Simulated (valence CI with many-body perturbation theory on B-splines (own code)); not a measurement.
At LV: fill in the table

Calculated by configuration interaction combined with many-body perturbation theory (CI+MBPT): three valence electrons over a frozen Dirac-Fock core [Ar] 3d10, a basis of 11 s, 11 p, 10 d, 8 f, 5 g, 2 h functions for each j, with the one-electron correlation potential Σ1, the two-electron term Σ2, the three-electron term Σ3, Breit, model QED; selected CI, second order for the rest, scaled by the run's own slope (own B-spline code, finite nucleus).

The last digits are not significant, and no measured levels were compared; by estimate large intervals hold to a few tenths of a per cent, small ones and those within an open d or f shell to about a per cent.

| Level | E (× 10³ cm⁻¹) |
| --- | --- |
| (4s^2 4p1/2) J=1/2 | 0.00 |
| (4s 4p1/2^2) J=1/2 | 1021.2 |
| (4s^2 4p3/2) J=3/2 | 1662.1 |
| (4s 4p1/2 4p3/2) J=3/2 [a] | 2546.0 |
| (4s 4p1/2 4p3/2) J=5/2 | ? |
| (4s 4p1/2 4p3/2) J=3/2 [b] | ? |
| (4s 4p1/2 4p3/2) J=1/2 | ? |
| (4s^2 4d3/2) J=3/2 | 3287.7 |
| (4s^2 4d5/2) J=5/2 | 3617.7 |
| (4p1/2^2 4p3/2) J=3/2 | 3764.1 |
| (4s 4p1/2 4d3/2) J=3/2 [a] | ? |
| (4s 4p1/2 4d3/2) J=5/2 | ? |
| (4s 4p3/2^2) J=5/2 | 4264.8 |
| (4s 4p1/2 4d3/2) J=1/2 | 4297.9 |
| (4s 4p1/2 4d3/2) J=3/2 [b] | 4316.8 |
| (4s 4p3/2^2) J=1/2 | 4426.4 |
| (4s 4p3/2^2) J=3/2 | 4458.8 |
| (4s 4p1/2 4d5/2) J=5/2 [a] | ? |
| (4s 4p1/2 4d5/2) J=7/2 | 4580.1 |
| (4s 4p1/2 4d5/2) J=5/2 [b] | 4638.9 |

Levels are named by their leading jj configuration (3d3/2^4 stands for four electrons in 3d with j = 3/2), which in mixed levels can hold well under half, so a name can repeat and another be missing. Letters in brackets count levels of one name in rising energy.

Q: The levels stand in rising order. What does the calculation give for the missing energies?

A: (4s 4p1/2 4p3/2) J=5/2 2631.3; (4s 4p1/2 4p3/2) J=3/2 [b] 2747.5; (4s 4p1/2 4p3/2) J=1/2 2766.7; (4s 4p1/2 4d3/2) J=3/2 [a] 4092.3; (4s 4p1/2 4d3/2) J=5/2 4170.2; (4s 4p1/2 4d5/2) J=5/2 [a] 4520.1.

Cost: the calculation behind this took 76 s of wall time on one thread of Arm Neoverse V2. The host was shared with other jobs, which can slow a run.
